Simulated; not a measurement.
Consider the ligand exchange at the In–Cl bond: `C[O][In]([CH3])[Cl]` + H–F → `C[O][In]([CH3])[F]` + HCl.

Isolated molecules relaxed with PBE0-D4/def2-TZVP; ΔE leaves out vibrations. CCSD(T)/CBS is the MP2 limit (def2-TZVPP, def2-QZVPP) plus CCSD(T) − MP2 in def2-TZVPP, frozen cores. This one scheme is used for every species. Functionals use def2-TZVPP. B3LYP here is the variant with VWN-RPA as its local correlation; programs differ in this. def2 core potentials past Kr. For In outer-core shells are correlated without core-valence functions, which leaves a few kJ/mol of doubt a bond. One conformer a species, not always the lowest.

```
             level  ΔE (kcal/mol)  difference from CCSD(T)/CBS
            PBE-D4           12.6                         -1.7
         r2SCAN-D4           12.8                         -1.5
           ωB97M-V           13.3                         -1.0
            r2SCAN           12.6                         -1.7
             B3LYP           11.7                         -2.6
     HF/def2-TZVPP           15.0                          0.7
SCS-MP2/def2-TZVPP           14.0                         -0.3
     HF/def2-QZVPP           14.5                          0.2
SCS-MP2/def2-QZVPP           13.9                         -0.4
    CCSD/CBS(def2)           14.3                          0.0
       CCSD(T)/CBS           14.3                            0
```

Largest T1 diagnostic among the species: 0.016.

The D4 term adds +1.2 kcal/mol with B3LYP and +0.7 kcal/mol with PBE0; it sums over pairs of atoms, weighted by their polarisabilities, and B3LYP, whose exchange is more repulsive, gets the larger term. From PBE to PBE0 (25 % exact exchange), in def2-TZVPP and without D4, ΔE moves by +2.2 kcal/mol.

CCSD(T)/CBS has its own doubt, a few kJ/mol and more with outer-core shells, so smaller differences from it don't rank the levels.

Wall times of runs on species here (2 to 11 atoms): B97M-V/def2-TZVPP single point (3 runs), 0.45 to 11 s each; PBE0-D4/def2-TZVP vibrational analysis (3 runs), 1.2 s to 2.9 min each; wB97M-V/def2-TZVPP single point (4 runs), 0.55 to 13 s each; CCSD(T)/def2-TZVPP single point (4 runs), 0.25 s to 5.6 min each. They ran on 2 to 4 threads of Arm Neoverse V2 (where recorded). Some hosts were shared with other jobs. The program was a development build.
